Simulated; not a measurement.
Reaction (hydrogenolysis of a C–Br bond): `[SiH3]C#CCBr` + H₂ → `CC#C[SiH3]` + HBr

Computed with an electronic-structure code on PBE0-D4/def2-TZVP structures; ΔE is electronic, products minus reactants. CBS: MP2 limit from def2 TZ/QZ plus the TZ coupled-cluster correction, frozen cores. This one scheme is used for every species. DFT in def2-TZVPP. For Br outer-core shells are correlated without core-valence functions, which leaves a few kJ/mol of doubt a bond. Scalar relativity is left out up to krypton.

`[SiH3]C#CCBr`:

```xyz
10

Si   -0.097   -2.045   -1.001
C     0.000   -0.441   -0.146
C     0.064    0.626    0.418
C     0.143    1.888    1.099
Br   -0.365    3.377   -0.063
H    -1.488   -2.276   -1.462
H     0.821   -2.041   -2.166
H     0.300   -3.122   -0.060
H    -0.535    1.930    1.950
H     1.158    2.103    1.431
```

H₂:

Cartesian coordinates in Å:
```
H 0.272 0.254 0.026
H -0.272 -0.254 -0.026
```

`CC#C[SiH3]`:

Cartesian coordinates in Å:
```
C 1.353 -0.618 1.667
C 0.477 -0.219 0.586
C -0.255 0.114 -0.317
Si -1.355 0.619 -1.669
H 1.769 0.257 2.172
H 2.184 -1.220 1.291
H 0.811 -1.211 2.407
H -2.342 -0.455 -1.946
H -0.561 0.875 -2.897
H -2.081 1.858 -1.294
```

HBr:

Cartesian coordinates in Å:
```
Br -0.247 -0.554 -0.369
H 0.247 0.554 0.369
```

```tsv
level	ΔE (kcal/mol)
B2PLYP	-21.5
HF/def2-QZVPP	-26.5
```

(1) What does CCSD(T)/CBS give? (Estimate.)

Largest T1 diagnostic among the species: 0.012.

Answers

(1) The calculation gave: -20.9 kcal/mol. The listed levels differ from it by -0.6, -5.6 kcal/mol.

In def2-TZVPP, CCSD(T) changes the Hartree–Fock value by +5.3 kcal/mol (the triples alone add +1.4 kcal/mol) and MP2 changes it by +7.0 kcal/mol. From PBE to PBE0 (25 % exact exchange), in def2-TZVPP and without D4, ΔE moves by −1.8 kcal/mol.

CCSD(T)/CBS has its own doubt, a few kJ/mol and more with outer-core shells, so smaller differences from it don't rank the levels.

Wall-clock times of runs on species here (2 to 10 atoms): PBE0-D4/def2-TZVPP single point (4 runs), 0.05 to 4.1 s each on 2 to 4 threads; PBE0-D4/def2-TZVP vibrational analysis (3 runs), 0.15 s to 2.7 min each on 2 threads; PBE0-D4/def2-TZVP relaxation (4 runs), 0.15 to 34 s each on 2 to 4 threads; CCSD(T)/def2-TZVPP single point (4 runs), 0.1 s to 4.1 min each on 2 to 4 threads. They ran on AMD EPYC 7R13 or Arm Neoverse V1 (where recorded). Some hosts were shared with other jobs. The program was a development build.
